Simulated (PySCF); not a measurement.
C4H9F3Si2.
Bonds: F1–C2, C2–F3, C2–F4, C2–Si5, Si5–Si6, Si6–C7, C7–C8, C8–C9, C7–C9. Hydrogens: H10, H11 on Si5; H12, H13 on Si6; H14 on C7; H15, H16 on C8; H17, H18 on C9.

The same species was optimised twice, with GFN2-xTB and with PBE0-D3(BJ)/def2-SVP (PySCF), and the same property calculations (PySCF, gas phase) were run on both structures.

```tsv
coordinate	GFN2-xTB	PBE0-D3(BJ)/def2-SVP	change
Si5–Si6 (Å)	2.323	2.345	+0.022
Si6–C7 (Å)	1.885	1.867	-0.018
F1–C2 (Å)	1.353	1.344	-0.009
C2–F3 (Å)	1.353	1.344	-0.009
C2–Si5 (Å)	1.946	1.938	-0.008
C7–C9 (Å)	1.503	1.510	+0.007
C2–F4 (Å)	1.346	1.339	-0.007
C7–C8 (Å)	1.504	1.511	+0.007
C8–C9 (Å)	1.491	1.493	+0.002
C2–Si5–Si6 (°)	104.7	108.0	+3.3
Si5–Si6–C7 (°)	107.7	110.3	+2.6
F1–C2–F3 (°)	105.7	106.9	+1.2
F1–C2–F4 (°)	106.0	107.2	+1.2
F1–C2–Si5 (°)	112.0	110.8	-1.2
F3–C2–F4 (°)	106.0	107.2	+1.2
F3–C2–Si5 (°)	112.2	111.1	-1.1
F4–C2–Si5 (°)	114.3	113.3	-1.0
F1–C2–Si5–Si6 (°)	59	62	+3
C2–Si5–Si6–C7 (°)	180	-179	+1
Si5–Si6–C7–C8 (°)	-86	-80	+6
```

Rotational constants: A = 2981, B = 463.7, C = 448.7 MHz (GFN2-xTB) against A = 3002, B = 456.3, C = 441.8 MHz (PBE0-D3(BJ)/def2-SVP). Point groups within 0.08 Å: C1 and C1.

On the GFN2-xTB structure: HOMO (eV) -8.29 [PBE0/pcSseg-1]; LUMO (eV) -0.69 [PBE0/pcSseg-1]; dipole (D) 3.70 [PBE0/pcSseg-1]; GIAO shielding of F1/F3/F4 (mean) (ppm) 234.7 [PBE0/pcSseg-1]; GIAO shielding of C2 (ppm) 44.9 [PBE0/pcSseg-1]; GIAO shielding of Si5 (ppm) 422.7 [PBE0/pcSseg-1]; GIAO shielding of Si6 (ppm) 407.8 [PBE0/pcSseg-1]; GIAO shielding of C7 (ppm) 194.9 [PBE0/pcSseg-1]; GIAO shielding of C8/C9 (mean) (ppm) 181.0 [PBE0/pcSseg-1].

Q: What do these properties become on the PBE0-D3(BJ)/def2-SVP structure?

A: 
```csv
property,level,on GFN2-xTB,on PBE0-D3(BJ)/def2-SVP,change
HOMO (eV),PBE0/pcSseg-1,-8.29,-8.14,+0.15
LUMO (eV),PBE0/pcSseg-1,-0.69,-0.30,+0.39
dipole (D),PBE0/pcSseg-1,3.70,3.38,-0.32
"energy, GFN2-xTB geometry as zero (kcal/mol)",PBE0/pcSseg-1,0.0,-2.9,-2.9
GIAO shielding of F1/F3/F4 (mean) (ppm),PBE0/pcSseg-1,234.7,239.8,+5.1
GIAO shielding of C2 (ppm),PBE0/pcSseg-1,44.9,48.2,+3.3
GIAO shielding of Si5 (ppm),PBE0/pcSseg-1,422.7,418.0,-4.7
GIAO shielding of Si6 (ppm),PBE0/pcSseg-1,407.8,407.4,-0.4
GIAO shielding of C7 (ppm),PBE0/pcSseg-1,194.9,194.9,0.0
GIAO shielding of C8/C9 (mean) (ppm),PBE0/pcSseg-1,181.0,178.6,-2.4
```

The heavy atoms differ by 0.076 Å rms after alignment. Among bonds between heavy atoms Si5–Si6 changes most (+0.022 Å). Changes are differences of the printed values. Neither structure is proved a minimum here.

Shape of the structure used: `[F:1][C:2]([F:3])([F:4])[SiH2:5][SiH2:6][CH:7]1[CH2:8][CH2:9]1`: F1–C2–Si5–Si6 62°, C2–Si5–Si6–C7 -179°, Si5–Si6–C7–C8 -80°.

Wall-clock times with 18 atoms in the input: PBE0/pcSseg-1 NMR shielding (2 runs), 29 s to 2.5 min each; PBE0-D3(BJ)/def2-SVP geometry optimisation, 2.3 min. They ran on one thread of Arm Neoverse V2 or Intel Xeon at 2.5 GHz. The times give a sense of scale, and aren't a controlled comparison. The hosts were shared with other jobs.
